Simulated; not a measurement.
Species: Ac I. Configuration: [Rn] 6d1 7s2. Method: scalar-relativistic Kohn-Sham, r2SCAN, spin-polarised, spherical densities, finite nucleus; open shells are filled with parallel spins first (spin-orbit coupling, left out, can overturn this in heavy ions); meta-GGA in the generalised Kohn-Sham scheme; Fermi nuclear charge, rms radius 5.6697 fm; computed with a radial shooting solver on a logarithmic mesh with Libxc functionals.

Local quantities along the radius. ELF = 1/(1 + alpha^2) is the electron localisation function; alpha = (tau - tau_W)/tau_unif compares the Pauli kinetic energy density with that of the uniform gas (summed over spins). tau is taken from the large components.

```
   r/bohr * ELF (the largest magnitude, 0.999, reaches the edge; | marks zero)
 0.001266 |                                                      *
 0.001743 |                                                      *
   0.0024 |                                                      *
 0.003332 |                                                      *
 0.004588 |                                                      *
 0.006319 |                                                     *
 0.008702 |                                                   *
  0.01208 |                                        *
  0.01664 |                      *
  0.02291 |                   *
   0.0318 |                                 *
   0.0438 |                                        *
  0.06031 |                             *
  0.08306 |                   *
   0.1153 |                                   *
   0.1588 |                                 *
   0.2187 |                *
   0.3035 |                                    *
    0.418 |                                *
   0.5757 |                 *
   0.7928 |                                   *
    1.101 |                       *
    1.516 |                        *
    2.087 |                                  *
    2.897 |              *
     3.99 |                    *
    5.495 |                                  *
    7.567 |                *
     10.5 |*
```

On this mesh the ELF has minima near r = 0.020, 0.083, 0.22, 0.58, 1.3, 3.4 bohr, which separate the shells, and maxima near 0.044 (0.74), 0.14 (0.71), 0.36 (0.71), 0.79 (0.66), 2.1 (0.63), 5.5 (0.63).

Self-consistent cycle (total energy in hartree, residual of the potential): 1: -25690.69691, 7e+00; 2: -25693.14743, 4e+00; 3: -25694.24187, 1e+00; 4: -25694.51060, 7e-02; 5: -25694.53666, 1e-02; 6: -25694.54154, 2e-03; 7: -25694.54163, 4e-04; 8: -25694.54162, 8e-05; 9: -25694.54162, 1e-05; 10: -25694.54162, 8e-06.

The run behind this took 0.43 s of wall time on one thread (processor not recorded).
